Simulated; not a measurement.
S+, 15 electrons, occupied as [Ne] 3s2 3p3 (the NIST ground configuration). Calculated with a radial shooting solver on a logarithmic mesh with Libxc functionals: non-relativistic Kohn-Sham, revTPSS, spin-polarised, spherical densities, point nucleus; open shells are filled with parallel spins first; meta-GGA in the generalised Kohn-Sham scheme.

Normalised radial functions P(r) = r R(r), r in bohr:

r	3s down	3p up
0.004521	0.0454	0.0007
0.006479	0.0630	0.0015
0.009362	0.0868	0.0031
0.01353	0.1170	0.0062
0.01954	0.1525	0.0123
0.02801	0.1883	0.0237
0.04047	0.2158	0.0449
0.05848	0.2154	0.0817
0.08382	0.1627	0.1385
0.1211	0.0325	0.2188
0.175	-0.1670	0.3070
0.2528	-0.3601	0.3594
0.3624	-0.3998	0.3074
0.5236	-0.1606	0.0913
0.7564	0.3165	-0.2697
1.084	0.7436	-0.6306
1.567	0.8305	-0.7838
2.263	0.5532	-0.6162
3.27	0.2126	-0.2966
4.687	0.0430	-0.0830
6.773	0.0033	-0.0104

3s down: eigenvalue -25.268 eV, 2 radial nodes at r = 0.130, 0.601 bohr, <r> = 1.67 bohr, 90 % of the charge inside 2.52 bohr. 3p up: eigenvalue -18.091 eV, 1 radial node at r = 0.581 bohr, <r> = 1.87 bohr, 90 % of the charge inside 2.87 bohr.

Time and hardware: the calculation behind this took 0.17 s on one thread of Arm Neoverse N1. The host was shared with other jobs, which can slow a run.
